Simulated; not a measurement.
Kinetic energies: the exact non-interacting value of the Kohn-Sham orbitals and orbital-free approximations, in hartree. Species: Ar [Ar]; Tc2+ [Kr] 4d5; Zr4+ [Kr]; N [He] 2s2 2p3; Po+ [Hg] 6p3. Calculated with a radial shooting solver on a logarithmic mesh with Libxc functionals: non-relativistic Kohn-Sham, r2SCAN, spin-polarised, spherical densities, point nucleus; meta-GGA in the generalised Kohn-Sham scheme. Every spin shell is full or empty, so the densities are truly spherical. Functionals are evaluated on that one density, not self-consistently.

functional           Ar     Tc2+     Zr4+        N      Po+
exact           526.921  4204.23  3536.42  54.4338  20676.0
Thomas-Fermi     489.92   3972.2   3336.5   49.501    19740
von Weizsacker   308.11   1838.8   1585.8   44.127   7202.6
TF + vW/9        524.16   4176.5   3512.7   54.404    20540
TF + vW/5        551.54   4340.0   3653.7   58.326    21180
LC94             527.93   4208.2   3539.4   54.555    20684
APBEK            528.58   4210.8   3541.9   54.598    20689
revAPBEK         530.33   4219.0   3549.0   54.947    20717
Pearson          519.56   4164.5   3501.8   52.754    20510
PG1              650.94   4880.3   4122.4   75.237    23197
DePristo-Kress   527.52   4202.3   3535.0   54.093    20639

Time and hardware: 5 timed runs behind this took 0.09 to 0.26 s of wall time each (median 0.15 s), on one thread (processor not recorded).
